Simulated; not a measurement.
Computed with an electronic-structure code on PBE0-D4/def2-TZVP structures; ΔE is electronic, products minus reactants. CBS: MP2 limit from def2 TZ/QZ plus the TZ coupled-cluster correction, frozen cores. DFT in def2-TZVPP. HSE06 is defined as in plane-wave codes. For Se outer-core shells are correlated without core-valence functions, which leaves a few kJ/mol of doubt a bond. Scalar relativity is left out up to krypton. One conformer a species, not always the lowest.

`C[Se][AlH][F]` + `C#CBF` → `F[BH][AlH][F]` + `C#C[Se]C`  (redistribution)

Task: Is it downhill or uphill in electronic energy at CCSD(T)/CBS, and by how much? (Best estimate.)

Result: the program gave: Uphill: ΔE = +241.9 kJ/mol.

Task: What do these levels give: PBE-D4, revPBE-D4, HSE06-D4, BHLYP-D4, PBE-QIDH, r2SCAN0, CAM-B3LYP, CCSD(T)/def2-SVP, SCS-MP2/def2-TZVPP, HF/CBS(def2), MP2/CBS(def2), CCSD/CBS(def2)? (An estimate is asked.)

Result: Computed: PBE-D4 229.1, revPBE-D4 225.9, HSE06-D4 236.1, BHLYP-D4 245.6, PBE-QIDH 241.6, r2SCAN0 248.3, CAM-B3LYP 237.1, CCSD(T)/def2-SVP 244.2, SCS-MP2/def2-TZVPP 236.9, HF/CBS(def2) 248.6, MP2/CBS(def2) 247.4, CCSD/CBS(def2) 242.7 kJ/mol.

Largest T1 diagnostic among the species: 0.015.

Leaving LDA and LC-ωPBE aside and taking each functional with its dispersion term where it has one, the values, not all of them listed here, spread over 22.4 kJ/mol, from revPBE-D4 to r2SCAN0-D4. LDA lies +5.6 kJ/mol from PBE without D4. From PBE to PBE0 (25 % exact exchange), in def2-TZVPP and without D4, ΔE moves by +6.8 kJ/mol. In def2-TZVPP, CCSD(T) changes the Hartree–Fock value by −12.9 kJ/mol (the triples alone add −0.8 kJ/mol) and MP2 changes it by −7.4 kJ/mol.

Wall-clock times of runs on species here (6 to 8 atoms): revPBE-D4/def2-TZVPP single point (4 runs), 1.1 to 2.4 s each; PBE0-D4/def2-TZVPP single point (4 runs), 1.3 to 3.5 s each; r2SCAN0-D4/def2-TZVPP single point (4 runs), 2 to 6 s each; PBE0-D4/def2-TZVP vibrational analysis (4 runs), 37 s to 2.3 min each. They ran on 2 to 4 threads of Arm Neoverse V1 or Arm Neoverse V2 (where recorded). Some hosts were shared with other jobs. The program was a development build.
